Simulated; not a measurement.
Sr+, 37 electrons, occupied as [Kr] 5s1 (the NIST ground configuration). Method: Dirac Kohn-Sham, LDA (Slater exchange, Perdew-Wang correlation), spin-unpolarised, spherical densities, point nucleus; computed with a radial shooting solver on a logarithmic mesh with Libxc functionals.

Spin-orbit splittings of the eigenvalues, e(l+1/2) - e(l-1/2), with zeta = 2 splitting/(2l+1) and mean radii in bohr:

2p: occ. 6; splitting (eV) 68.28; zeta (eV) 45.52; <r> j=l-1/2 0.1476; <r> j=l+1/2 0.1518
3p: occ. 6; splitting (eV) 10.49; zeta (eV) 6.994; <r> j=l-1/2 0.4920; <r> j=l+1/2 0.5025
3d: occ. 10; splitting (eV) 1.832; zeta (eV) 0.7330; <r> j=l-1/2 0.4964; <r> j=l+1/2 0.5001
4p: occ. 6; splitting (eV) 1.190; zeta (eV) 0.7934; <r> j=l-1/2 1.539; <r> j=l+1/2 1.573
4d: occ. 0; splitting (eV) 0.06623; zeta (eV) 0.02649; <r> j=l-1/2 2.776; <r> j=l+1/2 2.799
4f: occ. 0; splitting (eV) 0.00001617; zeta (eV) 4.621e-06; <r> j=l-1/2 11.01; <r> j=l+1/2 11.01
5p: occ. 0; splitting (eV) 0.1179; zeta (eV) 0.07861; <r> j=l-1/2 4.742; <r> j=l+1/2 4.817

Timing: the run behind this needed 0.17 s of wall time on one thread (processor not recorded).
